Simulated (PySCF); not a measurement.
Gas-phase reaction: (H2SiO)3 + 4 C4H6 (butadiene) → 3 CH3SiH3 + 2 C6H5OH (phenol) + CO

Method: PySCF energies plus ideal-gas RRHO corrections (1 bar). † marks an energy on the PBE0/def2-TZVP geometry and frequencies; other levels use their own. MP2 and CCSD(T) freeze the core. 6-31G* has spherical d functions here. All species are closed-shell singlets. (H2SiO)3: computed as isolated molecules; such fragments, hydroxides, amides, oligomers or adducts are transient or little studied in the gas. MP2 isn't extrapolated to the basis-set limit; its ΔH°(298 K) is 190.5 kJ in def2-SVP and 310.9 kJ in def2-TZVPP. CCSD(T) isn't extrapolated to the basis-set limit. The harmonic model lacks anharmonicity and excited electronic states, which grow with temperature; levels with a mode under 35 cm⁻¹ are left out. Internal rotation in C4H6 (butadiene), CH3SiH3, C6H5OH (phenol) is treated as a harmonic vibration of one conformer, which makes the entropy rough. Soft modes under 120 cm⁻¹ make the harmonic entropy rough for (H2SiO)3.

```
level               ΔE electronic, kJ  ΔH°(298 K), kJ  ΔS°(298 K), J/K  ΔG°(1400 K), kJ
------------------  -----------------  --------------  ---------------  ---------------
CCSD(T)/def2-SVP†                 264             234              130               49
HF/6-31G*                         336             300              133              110
HF/def2-TZVP†                     428             398              130              214
MP2/def2-SVP†                     220             191              130                6
MP2/def2-TZVPP†                   340             311              130              126
PBE0/def2-SVP†                    199             169              130              -15
PBE0/def2-TZVP                    318             288              130              104
LDA/def2-TZVP†                    308             278              130               94
ωB97M-V/def2-TZVP†                355             326              130              141
```
ΔH° is lowest at PBE0/def2-SVP† and highest at HF/def2-TZVP†. No reference value is set beside these.
